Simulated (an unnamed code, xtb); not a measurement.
One start relaxed at several levels (xtb for GFN2-xTB, else the unnamed code in def2-TZVP; the unnamed code runs restricted): GeF3(OH), start shape: square pyramidal with the centre at the apex.

```xyz
6

Ge    -0.2345     0.4303     0.4871
F     -0.5568     1.1346    -1.1448
F     -2.0250     0.2122     0.3895
F     -0.3840    -1.2742     1.0662
O      1.1512    -0.3916    -0.5166
H      2.0494    -0.1112    -0.2813
```
Charge 0, spin multiplicity 1.

The start has about Cs symmetry, which a relaxation tends to keep; saddle points are then followed down their imaginary modes, and whether a run stops on one can hang on numerical noise. Bonds are judged by distance (1.2 times the sum of covalent radii, 1.32 for bridging hydrogen, 1.5 where pieces are held stiffly; atoms across a flat four-ring of two O, N, S or halogen bridges, and doubly bridged s-block atoms, are not joined).

| level | first stationary point | lowering from it (kcal/mol) | final structure | point group | F–Ge bonds (Å) | Ge–O bonds (Å) | O–H bonds (Å) | lowest mode (cm⁻¹) | rough cost (core-s, shared machine) |
|---|---|---|---|---|---|---|---|---|---|
| GFN2-xTB | first-order saddle, 109i cm⁻¹ | 0.2 | same bonds, tetrahedral | Cs | 1.672 to 1.692 | 1.676 | 0.959 | 101 | - |
| B3LYP (VWN5)-D3(BJ) | first-order saddle, 76i cm⁻¹ | 0.1 | same bonds, tetrahedral | Cs | 1.705 to 1.714 | 1.739 | 0.965 | 84 | 500 |
